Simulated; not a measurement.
Values are calculated unless marked as measured or tabulated.
All-electron atom: Es in [Rn] 5f11 7s2.

Code: a radial shooting solver on a logarithmic mesh with Libxc functionals. Model: scalar-relativistic Kohn-Sham, PBEsol, spin-unpolarised, spherical densities, finite nucleus; Fermi nuclear charge, rms radius 5.85 fm (estimated from 0.836 A^(1/3) + 0.57 fm); hard spherical wall at 3 bohr.

Energy parts (eV):
part                       energy
total                  -919287.56
kinetic                1117495.91
electron-nucleus      -2363125.09
Hartree                 340862.13
exchange-correlation    -14520.51

Orbitals (lengths in bohr, moments of r in powers of bohr):
| orbital | occ. | eigenvalue (eV) | <r^4> |
|---|---|---|---|
| 1s | 2 | -138920.8 | 1.313e-07 |
| 2s | 2 | -26717.46 | 0.00001730 |
| 2p | 6 | -21577.53 | 0.00001708 |
| 3s | 2 | -6883.929 | 0.0006083 |
| 3p | 6 | -5480.809 | 0.0007707 |
| 3d | 10 | -4396.293 | 0.0006017 |
| 4s | 2 | -1809.256 | 0.01185 |
| 4p | 6 | -1352.254 | 0.01712 |
| 4d | 10 | -939.3391 | 0.02107 |
| 4f | 14 | -518.9263 | 0.02167 |
| 5s | 2 | -397.1215 | 0.1950 |
| 5p | 6 | -251.0433 | 0.3319 |
| 5d | 10 | -110.8056 | 0.6569 |
| 5f | 11 | 14.7731 | 3.726 |
| 6s | 2 | -40.0987 | 4.751 |
| 6p | 6 | -7.0199 | 8.971 |
| 6d | 0 | 25.6132 | 14.72 |
| 6f | 0 | 64.7355 | 18.73 |
| 7s | 2 | 38.6919 | 19.92 |
| 7p | 0 | 64.5000 | 20.20 |

The highest occupied level is 7s at 38.692 eV. The configuration is held as typed, so some empty levels lie below it. The electron density at the nucleus is 1.254e+07 e/bohr^3 (large components only). The density falls to 0.001 e/bohr^3 at r = 2.90 bohr. Summed over all electrons, <r^2> = 57.72 bohr^2, which gives a Langevin (diamagnetic) susceptibility term of -45.7 x 10^-6 cm^3/mol.

Run time: the calculation behind this took 0.16 s of wall time on one thread (processor not recorded).
